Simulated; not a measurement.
Calculated with an electronic-structure code (gas phase, PBE0-D4/def2-TZVP geometries, no zero-point term in ΔE). CCSD(T)/CBS is the MP2 limit (def2-TZVPP, def2-QZVPP) plus CCSD(T) − MP2 in def2-TZVPP, frozen cores. This one scheme is used for every species. For Ga outer-core shells are correlated without core-valence functions, which leaves a few kJ/mol of doubt a bond. Scalar relativity is left out up to krypton. One conformer a species, not always the lowest. Close contacts that the SMILES don't draw, and that count in the energies: H···Ga 2.03 Å in `[SiH3]CC[SiH2][SiH2][GaH2]`.

`[SiH3]CC[SiH2][SiH2][GaH2]` + `C#CO` → `C#C[SiH2][GaH2]` + `O[SiH2]CC[SiH3]`  (formal exchange of groups at the Si–Si bond)

| level | ΔE (kJ/mol) |
| --- | --- |
| HF/def2-SVP | -211.8 |
| MP2/def2-SVP | -176.1 |
| HF/def2-TZVPP | -241.4 |
| HF/def2-QZVPP | -244.2 |

(1) What does CCSD(T)/CBS give? (Estimate.)

Largest T1 diagnostic among the species: 0.014.

Answers

(1) The program gave: -193.8 kJ/mol. The listed levels differ from it by -18.0, 17.7, -47.6, -50.4 kJ/mol.

Leaving LDA and LC-ωPBE aside and taking each functional with its dispersion term where it has one, the values, not all of them listed here, spread over 57.6 kJ/mol, from B2PLYP to PBE-D4. LDA lies +33.5 kJ/mol from PBE without D4. From BLYP to BHLYP (50 % exact exchange), in def2-TZVPP and without D4, ΔE moves by −12.2 kJ/mol. The D4 term adds +21.1 kJ/mol with B3LYP and +11.9 kJ/mol with PBE0; it sums over pairs of atoms, weighted by their polarisabilities, and B3LYP, whose exchange is more repulsive, gets the larger term.

B3LYP here is the variant with VWN-RPA as its local correlation; programs differ in this.

CCSD(T)/CBS has its own doubt, a few kJ/mol and more with outer-core shells, so smaller differences from it don't rank the levels.

Wall-clock times of runs on species here (5 to 19 atoms): PBE0-D4/def2-TZVPP single point (4 runs), 0.45 to 5.5 s each on 2 to 4 threads, plus one NVIDIA H100 GPU for 2 of the runs; PBE0-D4/def2-TZVP vibrational analysis (3 runs), 10 s to 3.6 min each on 2 to 4 threads, plus one NVIDIA H100 GPU for one of the runs. They ran on various AMD EPYC and Arm Neoverse processors. The hosts and some GPUs were shared, and the program was a development build.
